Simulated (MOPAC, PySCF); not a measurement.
Ligands exchanged one at a time, Si CH3-C2H5. Isolated molecules, 0 K electronic values unless said otherwise. One relaxed conformer stands for each flexible species; it need not be the lowest. Strings in code marks are SMILES.

Quantity: redistribution energy (mixed species minus the weighted end members), in kcal/mol. Semi-empirical values (MOPAC) are differences of heats of formation.

Level 1: B3LYP-D3(BJ)/def2-TZVP // B3LYP-D3(BJ)/def2-SVP (PySCF)
Level 2: PBE-D3(BJ)/def2-TZVP // B3LYP-D3(BJ)/def2-SVP (PySCF)
Level 3: SVWN5/6-31G* // B3LYP-D3(BJ)/def2-SVP (PySCF)
Level 4: AM1 // B3LYP-D3(BJ)/def2-SVP (MOPAC)

```csv
species,level 1,level 2,level 3,level 4
3 of 4 CH3 replaced by C2H5: `C[Si](CC)(CC)CC`,0.39,0.35,0.28,-0.03
1 of 4 CH3 replaced by C2H5: `CC[Si](C)(C)C` (C–C–Si–C torsion 60°),0.17,0.15,0.12,0.02
"2 of 4 CH3 replaced by C2H5: `CC[Si](C)(C)CC` (C–C–Si–C torsion 63°, C–Si–C–C torsion -57°)",0.15,0.12,0.08,-0.01
```
